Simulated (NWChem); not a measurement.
System: AlNH$_{3}$F$_{3}$; SMILES of its parts N.[Al]([F])([F])[F]

```xyz
8

Al     0.0000     0.0000     0.2730
F     -0.3812     1.6115     0.5707
F      1.5862    -0.4756     0.5707
F     -1.2050    -1.1359     0.5707
N      0.0000     0.0000    -1.7475
H     -0.7026    -0.6593    -2.1119
H      0.9223    -0.2788    -2.1119
H     -0.2197     0.9382    -2.1119
```
Atoms are numbered in this order, from 1.

Computed with NWChem. Pople sets run with spherical d functions. The geometry was optimised at PBE-D3(BJ)/def2-SVP. B3LYP is NWChem's, with the RPA form of VWN correlation. Field at 589 nm.

For level B3LYP/6-31G*:

- isotropic polarisability (bohr³) = 25.1
- anisotropy (bohr³) = 0.2

Q: How do the values read with level B3LYP/aug-cc-pVDZ instead?

A: 
| Item | Value |
|---|---|
| isotropic polarisability (bohr³) | 33.2 |
| anisotropy (bohr³) | 2.5 |
